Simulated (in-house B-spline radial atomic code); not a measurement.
## Response and correlation of Ra LIII (Ra52+)

Closed shell [Ar] 3d10 4s2 4p6. Computed with an all-electron radial atomic-structure program (B-spline basis): Dirac-Hartree-Fock, relativistic RPA (time-dependent Dirac-Hartree-Fock) for the response and second-order many-body perturbation theory for correlation, no-pair Dirac-Coulomb Hamiltonian, finite nucleus.

Command:
```bash
python run_mb.py task.json out
```
Settings (nuclear radius in fm, box in bohr, cutoff in hartree):
```
basis_form          2
Z                   88
core_configuration  [Ar] 3d10 4s2 4p6
rms_radius          5.7211
mass_number         226
speed_of_light      137.036
box_radius          1.878
lmax                7
intervals           55
virtual_cutoff      193600.0
```

Time taken, with all properties: 6.9 s on 1 thread of Arm Neoverse V1, with other jobs on the host.

```csv
"multipole (bohr³, bohr⁵, bohr⁷)",uncoupled,coupled RPA
dipole,0.021934,0.019967
quadrupole,0.001391,0.0014424
octupole,0.00025362,?
```

Question: What is the coupled octupole polarisability?

Answer: 0.00029253 atomic units, +15 % against the uncoupled value.

Question: Which subshells carry the dipole polarisability?

Answer: 4p3/2 77.7 %, 4p1/2 19.4 %, 3d5/2 1.1 %.

Question: What does the dipole shielding factor come to?

Answer: The dipole shielding factor is 0.410, against the exact N/Z = 36/88 = 0.409 of the non-relativistic theorem.

Dipole polarisability at imaginary frequency:

| u (Eh) | α(iu) (bohr³) |
| --- | --- |
| 0 | 0.01997 |
| 19.3 | 0.007184 |
| 57.9 | 0.002147 |
| 116 | 0.0009641 |
| 193 | 0.0004889 |
| 386 | 0.0001638 |
| 772 | 4.812e-05 |
| 1930 | 8.579e-06 |

Question: What dispersion coefficients follow for two such ions (the dispersion part alone)?

Answer: C6 = (3/π)∫α(iu)²du = 0.004378 hartree·bohr⁶ and C8 = 0.00216 hartree·bohr⁸.

Lowest J = 1 odd-parity excitations:

```
energy (eV)  oscillator strength  leading channel  weight
     207.03               0.0226     4p3/2 → d3/2   0.967
     284.38                 1.29     4p3/2 → d5/2   0.941
     468.79                 1.68     4p1/2 → d3/2   0.991
     1102.1                0.661     4p3/2 → s1/2   0.999
     1340.4                0.164     4p1/2 → s1/2   0.988
     1379.1               0.0873     4p3/2 → d3/2   0.977
       1403                 0.93     4p3/2 → d5/2   0.984
     1566.6                0.254     4s1/2 → p1/2   0.978
```

Second-order correlation energy by the highest angular momentum of the excited pair (hartree): s -0.03365, p -0.2423, d -0.7854, f -0.8174, g -0.2593, h -0.1079, i -0.04835, k -0.02425.

Question: What is the second-order correlation energy at the partial-wave limit?

Answer: The listed waves sum to -2.3185 hartree; extrapolating the increments as (l + 1/2)⁻⁴ gives -2.3681 hartree, -1.79 eV per electron.
